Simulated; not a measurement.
No+, 101 electrons, occupied as [Rn] 5f(5/2: 6, 7/2: 7) 7s2 (not the ground configuration).

Method: Dirac Kohn-Sham, PBE, spin-unpolarised, spherical densities, finite nucleus; Fermi nuclear charge, rms radius 5.9 fm (estimated from 0.836 A^(1/3) + 0.57 fm); computed with a radial shooting solver on a logarithmic mesh with Libxc functionals.

Energy parts (Ry):
total: -73518.6261
kinetic: 96021.6280
electron-nucleus: -195305.5630
Hartree: 26930.7583
exchange-correlation: -1165.4494

Orbitals (lengths in bohr, moments of r in powers of bohr; <r^-3> diverges for s and p1/2):
orbital  occ.  eigenvalue (Ry)      <r>  <r^-3>  small-component weight
1s1/2       2        -10986.67  0.01162       -                1.63e-01
2s1/2       2        -2138.017  0.04784       -                3.92e-02
2p1/2       2        -2072.896  0.03804       -                3.96e-02
2p3/2       4        -1596.186  0.04974   51760                3.18e-02
3s1/2       2        -557.3000   0.1253       -                1.37e-02
3p1/2       2        -526.6148   0.1169       -                1.37e-02
3p3/2       4        -413.8535   0.1377   13450                1.14e-02
3d3/2       4        -365.6325   0.1180    2418                1.13e-02
3d5/2       6        -344.3158   0.1240    1739                1.07e-02
4s1/2       2        -150.6248   0.2700       -                5.16e-03
4p1/2       2        -136.1758   0.2666       -                5.07e-03
4p3/2       4        -105.2938   0.3060    3757                4.18e-03
4d3/2       4        -82.54152   0.2991   648.4                3.96e-03
4d5/2       6        -77.12477   0.3103   451.6                3.76e-03
4f5/2       6        -47.14452   0.2921   118.3                3.42e-03
4f7/2       8        -45.62195   0.2974   109.0                3.34e-03
5s1/2       2        -35.53020   0.5463       -                1.82e-03
5p1/2       2        -29.46711   0.5611       -                1.72e-03
5p3/2       4        -21.33214   0.6434   982.3                1.37e-03
5d3/2       4        -12.46526   0.6997   146.5                1.15e-03
5d5/2       6        -11.26902   0.7275   99.85                1.07e-03
6s1/2       2         -5.57686    1.198       -                4.45e-04
6p1/2       2         -3.73298    1.326       -                3.60e-04
6p3/2       4         -2.45412    1.603   141.3                2.43e-04
5f5/2       6         -1.48162    1.001   14.74                6.06e-04
5f7/2       7         -1.30167    1.036   13.10                5.74e-04
7s1/2       2         -0.83082    3.226       -                5.70e-05

The highest occupied level is 7s1/2 at -11.304 eV. The electron density at the nucleus is 1.449e+07 e/bohr^3. The density falls to 0.001 e/bohr^3 at r = 4.60 bohr. Summed over all electrons, <r^2> = 71.31 bohr^2, which gives a Langevin (diamagnetic) susceptibility term of -56.5 x 10^-6 cm^3/mol.

The calculation behind this took 0.27 s of wall time on one thread (processor not recorded).
